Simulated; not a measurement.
Values are calculated unless marked as measured or tabulated.
All-electron atom: Db IV in [Rn] 5f14 6d2. Code: a radial shooting solver on a logarithmic mesh with Libxc functionals. Model: scalar-relativistic Kohn-Sham, B86b exchange with PBE correlation, spin-polarised, spherical densities, finite nucleus; open shells are filled with parallel spins first (spin-orbit coupling, left out, can overturn this in heavy ions); Fermi nuclear charge, rms radius 5.96 fm (estimated from 0.836 A^(1/3) + 0.57 fm).

Local quantities along the radius. ELF = 1/(1 + alpha^2) is the electron localisation function; alpha = (tau - tau_W)/tau_unif compares the Pauli kinetic energy density with that of the uniform gas (summed over spins); s = |grad rho|/(2 (3 pi^2)^(1/3) rho^(4/3)) is the reduced gradient; r v_xc is r times the local exchange-correlation potential of spin up (hartree bohr); 4 pi r^2 rho is in e/bohr. tau is taken from the large components.

r (bohr)	ELF	alpha	s	r v_xc	4 pi r^2 rho
0.0005556	1.000	0.01335	1.268	-0.1602	23.37
0.000753	1.000	0.01575	1.088	-0.1796	33.45
0.00102	1.000	0.01918	0.9476	-0.2038	47.00
0.001383	0.999	0.02431	0.8423	-0.2343	64.54
0.001874	0.999	0.03240	0.7686	-0.2717	86.01
0.00254	0.998	0.04612	0.7241	-0.3154	110.2
0.003443	0.995	0.07135	0.7070	-0.3635	134.2
0.004666	0.985	0.1225	0.7165	-0.4121	152.7
0.006273	0.949	0.2326	0.7468	-0.4548	159.9
0.008502	0.802	0.4963	0.7760	-0.4887	153.6
0.01152	0.490	1.021	0.7237	-0.5124	140.4
0.01562	0.335	1.410	0.5014	-0.5407	138.9
0.02116	0.490	1.021	0.3006	-0.6492	165.6
0.02868	0.719	0.6247	0.3142	-0.7996	205.3
0.03887	0.712	0.6361	0.4329	-0.8858	211.2
0.05268	0.428	1.157	0.4533	-0.8888	178.3
0.0714	0.411	1.197	0.2247	-0.9786	179.0
0.09676	0.683	0.6813	0.2573	-1.212	212.1
0.1311	0.541	0.9212	0.4265	-1.224	175.1
0.1777	0.355	1.348	0.2198	-1.212	140.8
0.2409	0.688	0.6740	0.2381	-1.512	161.7
0.3264	0.544	0.9146	0.5092	-1.416	106.3
0.4424	0.323	1.449	0.2996	-1.251	61.07
0.5996	0.643	0.7446	0.2881	-1.494	60.35
0.8061	0.521	0.9584	0.4570	-1.422	40.64
1.093	0.476	1.050	0.5174	-1.311	22.38
1.481	0.524	0.9532	0.7299	-1.204	10.92
2.007	0.339	1.397	1.220	-0.9737	3.635
2.72	0.116	2.759	2.105	-0.6894	0.8328
3.686	0.024	6.385	4.271	-0.4929	0.1328
4.995	0.001	26.74	12.62	-0.3216	0.01001
6.77	0.000	287.2	59.02	-0.1361	0.0002043

On this mesh the ELF has minima near r = 0.016, 0.061, 0.18, 0.44, 0.94 bohr, which separate the shells, and maxima near 0.033 (0.75), 0.097 (0.68), 0.28 (0.69), 0.60 (0.64), 1.5 (0.52).

Time and hardware: the run behind this took 0.46 s (wall time) on one thread (processor not recorded).
